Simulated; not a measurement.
Reaction (substitution at a C–Si bond): `C[SiH]([AlH2])O[SiH3]` + `[CH3][Mg][OH]` → `C[O][Mg][CH3]` + `[AlH2][SiH2]O[SiH3]`

Computed with an electronic-structure code on PBE0-D4/def2-TZVP structures; ΔE is electronic, products minus reactants. CBS: MP2 limit from def2 TZ/QZ plus the TZ coupled-cluster correction, frozen cores. Functionals use def2-TZVPP. B3LYP here is the variant with VWN-RPA as its local correlation; programs differ in this. For Mg outer-core shells are correlated without core-valence functions, which leaves a few kJ/mol of doubt a bond. One conformer a species, not always the lowest.

```json
{"level": "PBE-D4", "ΔE (kJ/mol)": "98.7", "difference from CCSD(T)/CBS": "-4.1"}
{"level": "r2SCAN-D4", "ΔE (kJ/mol)": "101.6", "difference from CCSD(T)/CBS": "-1.2"}
{"level": "PBE0-D4", "ΔE (kJ/mol)": "100.4", "difference from CCSD(T)/CBS": "-2.4"}
{"level": "B3LYP-D4", "ΔE (kJ/mol)": "95.6", "difference from CCSD(T)/CBS": "-7.2"}
{"level": "ωB97X-V", "ΔE (kJ/mol)": "96.5", "difference from CCSD(T)/CBS": "-6.3"}
{"level": "ωB97M-V", "ΔE (kJ/mol)": "102.1", "difference from CCSD(T)/CBS": "-0.7"}
{"level": "r2SCAN", "ΔE (kJ/mol)": "100.4", "difference from CCSD(T)/CBS": "-2.4"}
{"level": "PBE0", "ΔE (kJ/mol)": "96.9", "difference from CCSD(T)/CBS": "-5.9"}
{"level": "B3LYP", "ΔE (kJ/mol)": "89.6", "difference from CCSD(T)/CBS": "-13.2"}
{"level": "HF/def2-TZVPP", "ΔE (kJ/mol)": "82.2", "difference from CCSD(T)/CBS": "-20.6"}
{"level": "MP2/def2-TZVPP", "ΔE (kJ/mol)": "107.8", "difference from CCSD(T)/CBS": "5.0"}
{"level": "SCS-MP2/def2-TZVPP", "ΔE (kJ/mol)": "98.7", "difference from CCSD(T)/CBS": "-4.1"}
{"level": "CCSD/def2-TZVPP", "ΔE (kJ/mol)": "97.7", "difference from CCSD(T)/CBS": "-5.1"}
{"level": "SCS-MP2/def2-QZVPP", "ΔE (kJ/mol)": "100.4", "difference from CCSD(T)/CBS": "-2.4"}
{"level": "HF/CBS(def2)", "ΔE (kJ/mol)": "81.2", "difference from CCSD(T)/CBS": "-21.6"}
{"level": "MP2/CBS(def2)", "ΔE (kJ/mol)": "111.1", "difference from CCSD(T)/CBS": "8.3"}
{"level": "CCSD(T)/CBS", "ΔE (kJ/mol)": "102.8", "difference from CCSD(T)/CBS": "0"}
```

Largest T1 diagnostic among the species: 0.012.

The D4 term adds +6.0 kJ/mol with B3LYP and +3.5 kJ/mol with PBE0; it sums over pairs of atoms, weighted by their polarisabilities, and B3LYP, whose exchange is more repulsive, gets the larger term. In def2-TZVPP, CCSD(T) changes the Hartree–Fock value by +17.3 kJ/mol (the triples alone add +1.8 kJ/mol) and MP2 changes it by +25.6 kJ/mol.

CCSD(T)/CBS has its own doubt, a few kJ/mol and more with outer-core shells, so smaller differences from it don't rank the levels.

Wall times of runs on species here (7 to 14 atoms): PBE-D4/def2-TZVPP single point (4 runs), 0.65 to 3.2 s each; B3LYP-D4/def2-TZVPP single point (4 runs), 0.9 to 7 s each; B97M-V/def2-TZVPP single point (2 runs), 2.2 to 13 s each; wB97M-V/def2-TZVPP single point (4 runs), 2.8 to 16 s each; PBE0-D4/def2-TZVP relaxation (4 runs), 9.5 s to 1.9 min each; CCSD(T)/def2-TZVPP single point (4 runs), 12 s to 13 min each. They ran on 2 to 4 threads of Arm Neoverse V1 or Arm Neoverse V2 (where recorded). Some hosts were shared, and the program was a development build.
